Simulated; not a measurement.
Two members of one family (Oligo(selenophene)), computed with an electronic-structure code in the gas phase. The two geometries come from different levels. Binding counts from free atoms in the multiplicity of their measured ground term, without zero-point energy. Sets without diffuse functions give affinities that are too small. A dash marks a value that wasn't run or was left out as unsound. The structures are stationary points that may keep the symmetry of their start.

First: c1c[se]c(-c2ccc(-c3ccc(-c4ccc(-c5ccc(-c6ccc[se]6)[se]5)[se]4)[se]3)[se]2)c1 (singlet, charge 0, r2SCAN-D4/def2-SVP geometry).

```tsv
atom	x (Å)	y (Å)	z (Å)
C1	-6.490	3.032	-8.502
C2	-5.683	4.117	-8.746
Se3	-4.266	4.193	-7.547
C4	-4.938	2.621	-6.751
C5	-4.304	1.990	-5.623
C6	-4.707	0.837	-4.962
C7	-3.899	0.432	-3.879
C8	-2.798	1.233	-3.602
C9	-1.809	1.081	-2.581
C10	-0.708	1.883	-2.306
C11	0.098	1.477	-1.224
C12	-0.304	0.324	-0.559
C13	0.303	-0.325	0.560
C14	-0.100	-1.477	1.225
C15	0.707	-1.883	2.307
C16	1.809	-1.082	2.581
C17	2.799	-1.234	3.601
C18	3.899	-0.432	3.879
C19	4.707	-0.837	4.962
C20	4.304	-1.991	5.622
C21	4.939	-2.621	6.751
C22	6.089	-2.215	7.412
C23	6.492	-3.033	8.501
C24	5.683	-4.116	8.748
Se25	4.263	-4.189	7.551
Se26	2.741	-2.675	4.824
Se27	1.876	0.359	1.358
Se28	-1.874	-0.362	-1.360
Se29	-2.739	2.673	-4.826
C30	-6.087	2.214	-7.415
H31	-7.377	2.819	-9.106
H32	-5.795	4.877	-9.521
H33	-5.597	0.282	-5.266
H34	-4.122	-0.461	-3.286
H35	-0.484	2.775	-2.897
H36	0.988	2.034	-0.919
H37	-0.992	-2.032	0.922
H38	0.482	-2.773	2.900
H39	4.121	0.462	3.287
H40	5.595	-0.281	5.268
H41	6.643	-1.324	7.108
H42	7.380	-2.820	9.103
H43	5.793	-4.873	9.524
H44	-6.639	1.320	-7.114
```

| level | HOMO (eV) | LUMO (eV) | gap (eV) | vertical IE (eV) | vertical EA (eV) | vertical triplet (eV) | binding per atom (eV) |
| --- | --- | --- | --- | --- | --- | --- | --- |
| PBE-D4/def2-SVP | -4.38 | -2.98 | 1.39 | 5.77 | 1.70 | 1.27 | 5.34 |
| r2SCAN-D4/def2-SVP | -4.55 | -3.06 | 1.49 | – | – | – | 5.13 |
| PBE0-D4/def2-SVP | -5.12 | -2.54 | 2.57 | 6.07 | 1.67 | 1.47 | 5.19 |

Second: c1c[se]c(-c2ccc(-c3ccc(-c4ccc(-c5ccc(-c6ccc(-c7ccc[se]7)[se]6)[se]5)[se]4)[se]3)[se]2)c1 (singlet, charge 0, PBE-D4/def2-SVP geometry).

```xyz
51

C     8.930   -8.992    2.502
C     9.680   -7.835    2.439
Se    8.613   -6.350    2.062
C     7.119   -7.515    2.024
C     5.781   -7.049    1.759
C     4.614   -7.806    1.652
C     3.426   -7.089    1.384
C     3.560   -5.704    1.257
C     2.535   -4.735    0.986
C     1.164   -4.958    0.832
C     0.377   -3.815    0.568
C     1.059   -2.598    0.493
C     0.545   -1.284    0.247
C     1.233   -0.070    0.190
C     0.452    1.077   -0.072
C    -0.917    0.861   -0.246
C    -1.949    1.816   -0.519
C    -3.321    1.608   -0.681
C    -4.097    2.759   -0.946
C    -3.402    3.967   -1.015
C    -3.902    5.287   -1.264
C    -3.205    6.493   -1.344
C    -3.978    7.646   -1.613
C    -5.350    7.441   -1.764
C    -6.364    8.428   -2.039
C    -6.209    9.811   -2.122
C    -7.393   10.547   -2.412
C    -8.533    9.787   -2.572
Se   -8.174    7.966   -2.358
Se   -5.754    5.605   -1.540
Se   -1.551    3.664   -0.711
Se   -1.306   -0.989   -0.060
Se    2.913   -2.890    0.781
Se    5.374   -5.216    1.510
C     7.535   -8.822    2.276
H     9.381   -9.972    2.712
H    10.762   -7.724    2.579
H     4.624   -8.900    1.765
H     2.453   -7.587    1.275
H     0.729   -5.964    0.917
H    -0.714   -3.871    0.432
H     2.323   -0.019    0.345
H     0.888    2.085   -0.138
H    -3.763    0.604   -0.604
H    -5.187    2.714   -1.092
H    -2.114    6.535   -1.210
H    -3.529    8.645   -1.707
H    -5.236   10.296   -1.963
H    -7.402   11.643   -2.502
H    -9.549   10.132   -2.796
H     6.825   -9.661    2.302
```

Problem. Estimate the same table for the second.

Solution. 
```
             level  HOMO (eV)  LUMO (eV)  gap (eV)  vertical IE (eV)  vertical EA (eV)  vertical triplet (eV)  binding per atom (eV)
   PBE-D4/def2-SVP      -4.33      -3.08      1.25              5.61              1.90                   1.15                   5.36
r2SCAN-D4/def2-SVP      -4.50      -3.16      1.34                 –                 –                      –                   5.15
  PBE0-D4/def2-SVP      -5.05      -2.66      2.39              5.92              1.87                   1.36                   5.21
```

Wall-clock times: PBE-D4/def2-SVP single point (8 runs, 44 to 51 atoms), 4.3 to 55 s each on one NVIDIA H100 GPU, with 2 to 5 threads; r2SCAN-D4/def2-SVP single point (2 runs, 44 to 51 atoms), 5.5 to 29 s each on one NVIDIA H100 GPU, with 2 to 5 threads; PBE0-D4/def2-SVP single point (8 runs, 44 to 51 atoms), 8 to 68 s each on one NVIDIA H100 GPU, with 2 to 5 threads; r2SCAN-D4/def2-SVP relaxation (44 atoms), 23 s on one NVIDIA H100 GPU, with 2 threads; PBE-D4/def2-SVP relaxation (51 atoms), 99 s on one NVIDIA H100 GPU, with 5 threads. They ran on one NVIDIA H100 GPU, with 2 to 5 threads of AMD EPYC 7R13. Launch command of the longest: `dft run in.yaml --threads 5 --pin off --events-out ev --progress --plain --max-ram 66560MiB --backend cuda --devices 0, --max-vram 37GiB`. The times give a sense of scale, and aren't a controlled comparison. The hosts and some GPUs were shared, so the times are rough. The program was a development build.
